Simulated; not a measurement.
A set of 12 reactions (group exchange), with CCSD(T)/CBS values in kJ/mol:

| reaction | ΔE |
| --- | --- |
| `B/C=C(/C)F` + `FC([SiH3])Br` → `BC(F)[SiH3]` + `C/C(F)=C/Br` | 32.3 |
| `CC([SiH3])BCl` + `[AlH3]` → `[AlH2][BH]Cl` + `CC[SiH3]` | 50.0 |
| `[OH][Al]([SiH3])[Cl]` + `OCC#CF` → `O[CH2][Al]([OH])[Cl]` + `FC#C[SiH3]` | -36.0 |
| `CS[SiH](N)F` + `[SiH3][SiH3]` → `N[SiH](F)[SiH2][SiH3]` + CH₃SH | 70.7 |
| `OB(Cl)C[SiH3]` + `NCF` → `NB(O)Cl` + `FCC[SiH3]` | -80.9 |
| `CC(Cl)BN` + `C[O][GeH3]` → `N[BH][GeH3]` + `COC(C)Cl` | 65.1 |
| `FC[BH][AlH2]` + `[SiH3][SiH3]` → `FC[SiH2][SiH3]` + `[BH2][AlH2]` | 47.5 |
| `CCNC(C)(C)C` + `CCC#N` → `CCC(C)C#N` + `CC(C)(C)N` | -44.7 |
| `C[CH](F)[ZnH]` + `C[SiH2]O` → `O[SiH2][CH2][ZnH]` + `CCF` | -54.4 |
| `OBS` + `N=CF` → `N=C(F)BS` + H₂O | 96.1 |
| `B[O][AlH][NH2]` + SiH₄ → `[NH2][AlH][SiH3]` + `BO` | 131.0 |
| `C=C(S)S` + BH₃ → `BC(=C)S` + H₂S | -77.5 |

Isolated molecules relaxed with PBE0-D4/def2-TZVP; ΔE leaves out vibrations. CCSD(T)/CBS is the MP2 limit (def2-TZVPP, def2-QZVPP) plus CCSD(T) − MP2 in def2-TZVPP, frozen cores. This one scheme is used for every species. Double bonds are as drawn, so ΔE can hold a change between cis and trans. Functionals use def2-TZVPP. For Br, Ge outer-core shells are correlated without core-valence functions, which leaves a few kJ/mol of doubt a bond. Scalar relativity is left out up to krypton. Each species was taken in one conformer, which may not be the lowest. Close contacts that the SMILES don't draw, and that count in the energies: Al···F 2.14 Å in `FC[BH][AlH2]`.

(1) Give the mean, mean absolute and largest difference (level minus CCSD(T)/CBS, kJ/mol) for: PBE-D4, r2SCAN-D4, PBE0-D4, ωB97X-V, B2PLYP, PBE, r2SCAN, PBE0, HF/def2-TZVPP, CCSD/def2-TZVPP, CCSD(T)/def2-TZVPP, MP2/def2-QZVPP, HF/CBS(def2), CCSD/CBS(def2). (Estimate.)

The largest T1 diagnostic in the set is 0.016, for `N=C(F)BS` (customary mark 0.02).

CCSD(T)/CBS is a level of theory with its own doubt, and the functionals carry their triple-zeta basis error, so these figures describe this set and don't rank the functionals.

Results:

(1) The calculation gave: 
| level | mean | mean absolute | largest |
| --- | --- | --- | --- |
| PBE-D4 | -1.6 | 8.4 | -25.0 |
| r2SCAN-D4 | 1.2 | 3.0 | 9.0 |
| PBE0-D4 | -1.0 | 5.6 | -17.5 |
| ωB97X-V | 1.5 | 2.7 | 6.8 |
| B2PLYP | 2.0 | 2.7 | 8.9 |
| PBE | -1.9 | 9.1 | -24.8 |
| r2SCAN | 1.1 | 3.0 | 9.3 |
| PBE0 | -1.3 | 6.4 | -17.1 |
| HF/def2-TZVPP | 4.4 | 10.4 | 27.5 |
| CCSD/def2-TZVPP | 0.5 | 2.7 | 7.4 |
| CCSD(T)/def2-TZVPP | 0.3 | 1.7 | 3.5 |
| MP2/def2-QZVPP | 2.7 | 5.0 | 10.5 |
| HF/CBS(def2) | 4.7 | 10.8 | 28.8 |
| CCSD/CBS(def2) | 0.2 | 1.7 | 4.0 |

Wall times of runs on species here (3 to 22 atoms): PBE-D4/def2-TZVPP single point (47 runs), 0.2 to 21 s each on 2 to 4 threads, plus one NVIDIA H100 GPU for 2 of the runs; wB97X-V/def2-TZVPP single point (47 runs), 0.45 to 18 s each on 2 to 4 threads, plus one NVIDIA H100 GPU for 2 of the runs; MP2/def2-QZVPP single point (35 runs), 4.2 to 42 s each on 2 to 4 threads, plus one NVIDIA H100 GPU for 2 of the runs; PBE0-D4/def2-TZVP vibrational analysis (37 runs), 0.8 s to 5.1 min each on 2 to 4 threads, plus one NVIDIA H100 GPU for one of the runs. They ran on various AMD EPYC, Arm Neoverse and Intel Xeon processors (where recorded). Some hosts and some GPUs were shared with other jobs. The program was a development build.
